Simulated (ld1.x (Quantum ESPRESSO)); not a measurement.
# chromium (Cr): PAW pseudisation with Wu–Cohen, scalar-relativistic reference atom.

Input for ld1.x (Quantum ESPRESSO) 7.5:

```
&input
   title='Cr', zed=24., rel=1, dft='WC', iswitch=3,
   config='[Ar] 3d6 4s0 4p0',
   nld=3, rlderiv=2.85, eminld=-5.0, emaxld=5.0, deld=0.02
 /
 &inputp
   pseudotype=3, lpaw=.true., tm=.true., lloc=-1, rcloc=1.15,
   nlcc=.true., new_core_ps=.true., rcore=0.65,
   which_augfun='PSQ', rmatch_augfun_nc=.true.,
   file_pseudopw='Cr.UPF', file_wfcaegen='ae.wfc', file_wfcncgen='nc.wfc', file_beta='beta', file_chi='chi', file_wfcusgen='us.wfc'
 /
6
4S  1  0   0.00   0.00  2.25  2.60  0.0
4S  1  0   0.00   0.20  2.25  2.60  0.0
3P  2  1   6.00   0.00  1.55  2.15  0.0
4P  3  1   0.00   0.00  1.55  2.15  0.0
3D  3  2   6.00   0.00  0.95  1.10  0.0
3D  3  2   0.00   2.50  0.95  1.10  0.0
 &test
   configts(1)='3p6 3d6 4s0 4p0'
 /
```

Command:

```bash
ld1.x < Cr.in > Cr.out
```

The program printed (shortened: banner, matrices, multipoles, cross overlaps and the repeated all-electron block are left out):

```
Program LD1 v.7.5
     --------------------------- All-electron run ----------------------------

     Cr
     scalar relativistic calculation

     atomic number is 24.00
     dft =WC   lsd =0 sic =0 latt =0  beta=0.20 tr2=1.0E-14
     Exchange-correlation= WC
                           (   1   4  11   4   0   0   0)
     mesh =1183 r(mesh) =  99.18097 a.u. xmin = -7.00 dx = 0.01250
     1 Ry =  13.60569312 eV, c = 137.03599908

     n l     nl                  e(Ry)          e(Ha)          e(eV)
     1 0     1S 1( 2.00)      -431.9388      -215.9694     -5876.8264
     2 0     2S 1( 2.00)       -48.8197       -24.4099      -664.2259
     2 1     2P 1( 6.00)       -41.0296       -20.5148      -558.2360
     3 0     3S 1( 2.00)        -5.2544        -2.6272       -71.4892
     3 1     3P 1( 6.00)        -3.1709        -1.5855       -43.1427
     3 2     3D 1( 6.00)        -0.0936        -0.0468        -1.2729
     4 0     4S 1( 0.00)        -0.2562        -0.1281        -3.4853
     4 1     4P 1( 0.00)        -0.0543        -0.0271        -0.7388

     final scf error:  1.9E-15 reached in  41 iterations

     Etot =   -2100.160309 Ry,   -1050.080154 Ha,  -28574.136671 eV

     Ekin =    2121.378546 Ry,    1060.689273 Ha,   28862.825491 eV
     Encl =   -5016.650090 Ry,   -2508.325045 Ha,  -68255.001627 eV
     Eh   =     891.747350 Ry,     445.873675 Ha,   12132.840789 eV
     Exc  =     -96.636115 Ry,     -48.318057 Ha,   -1314.801324 eV

     normalization and overlap integrals

     s(1S/1S) =  1.000000  <r> =   0.0636  <r2> =    0.0054  r(max) =   0.0417
     s(2S/2S) =  1.000000  <r> =   0.2933  <r2> =    0.1017  r(max) =   0.2428
     s(2P/2P) =  1.000000  <r> =   0.2599  <r2> =    0.0832  r(max) =   0.1988
     s(3S/3S) =  1.000000  <r> =   0.9051  <r2> =    0.9479  r(max) =   0.7764
     s(3P/3P) =  1.000000  <r> =   0.9719  <r2> =    1.1195  r(max) =   0.7961
     s(3D/3D) =  1.000003  <r> =   1.7775  <r2> =    4.9814  r(max) =   0.8474
     s(4S/4S) =  1.000000  <r> =   3.5642  <r2> =   14.9438  r(max) =   2.8135
     s(4P/4P) =  1.000000  <r> =   5.9568  <r2> =   43.4326  r(max) =   4.2501

     ------------------------ End of All-electron run ------------------------

     --------------------- Generating PAW atomic setup --------------------

      Generating local potential from pseudized AE potential:
      Matching radius rcloc =   1.1500

      Local pseudo, rcloc= 1.158 Estimated cut-off energy=    18.55 Ry

      Computing core charge for nlcc:

       r > 0.65 : true rho core
      Core charge pseudized with two Bessel functions
      Integrated core pseudo-charge :   3.60
      Wfc-us  4S rcutus= 2.578  Estimated cut-off energy=     6.51 Ry
      Wfc-us  4S rcutus= 2.578  Estimated cut-off energy=     7.19 Ry
      Wfc-us  3P rcutus= 2.164  Estimated cut-off energy=    18.76 Ry
      Wfc-us  4P rcutus= 2.164  Estimated cut-off energy=    35.53 Ry
      Wfc-us  3D rcutus= 1.102  Estimated cut-off energy=    92.52 Ry
      Wfc-us  3D rcutus= 1.102  Estimated cut-off energy=   104.58 Ry

     Required augmentation: PSQ   radius:    2.600000

     Q pseudized with Bessel functions
     Expected ecutrho=     526.3337 due to l1=  2   l2=  2

     Estimated PAW energy = -196.915219 Ryd

     ------------------- End of pseudopotential generation -------------------

     Computing logarithmic derivative in   2.86686
     Computing logarithmic derivative in   2.86686
     Computing the partial wave expansion
     R is outside the sphere for l=    0 j= 0.00
     R is outside the sphere for l=    0 j= 0.00
     R is outside the sphere for l=    1 j= 0.00
     R is outside the sphere for l=    1 j= 0.00
     R is outside the sphere for l=    2 j= 0.00
     R is outside the sphere for l=    2 j= 0.00

     ---------------------- Testing the pseudopotential ----------------------

     Cr
     scalar relativistic calculation

     atomic number is 24.00   valence charge is 12.00
     dft = SLA  PW   WCX  PBC   lsd =0 sic =0 latt =0  beta=0.20 tr2=1.0E-14
     mesh =1183 r(mesh) =  99.18097 xmin = -7.00 dx = 0.01250

     n l     nl             e AE (Ry)        e PS (Ry)    De AE-PS (Ry)
     2 1     3P   1( 6.00)       -3.17093       -3.17172        0.00079
     3 2     3D   1( 6.00)       -0.09356       -0.09427        0.00071
     1 0     4S   1( 0.00)       -0.25617       -0.25665        0.00048
     3 1     4P   1( 0.00)       -0.05430       -0.05486        0.00056

     eps = 6.8E-15  iter = 12

     Etot =   -2100.160309 Ry,   -1050.080154 Ha,  -28574.136671 eV
     Etotps =  -196.915246 Ry,     -98.457623 Ha,   -2679.168412 eV

     Ekin =     157.485445 Ry,      78.742723 Ha,    2142.698638 eV
     Encl =    -362.646274 Ry,    -181.323137 Ha,   -4934.053919 eV
     Ehrt =     104.881090 Ry,      52.440545 Ha,    1426.979929 eV
     Ecxc =     -96.635508 Ry,     -48.317754 Ha,   -1314.793061 eV
     (Ecc =      -5.830748 Ry,      -2.915374 Ha,     -79.331369 eV)

     ---------------------- End of pseudopotential test ----------------------
```

Note: ghost state, extra bound levels that the all-electron valence spectrum of the same l lacks: s at -229.1 eV (p not tested). A true bound ghost makes a file unfit for plane-wave use. Its overlap operator is not positive definite in a basis up to 400 Ry (lowest eigenvalue p -4.22), so the file is unfit for use: the generalised eigenproblem breaks down once the basis is large enough, and its test numbers describe a broken file.

Generation and configuration tests took about 1.8 s on one core of a shared server CPU.
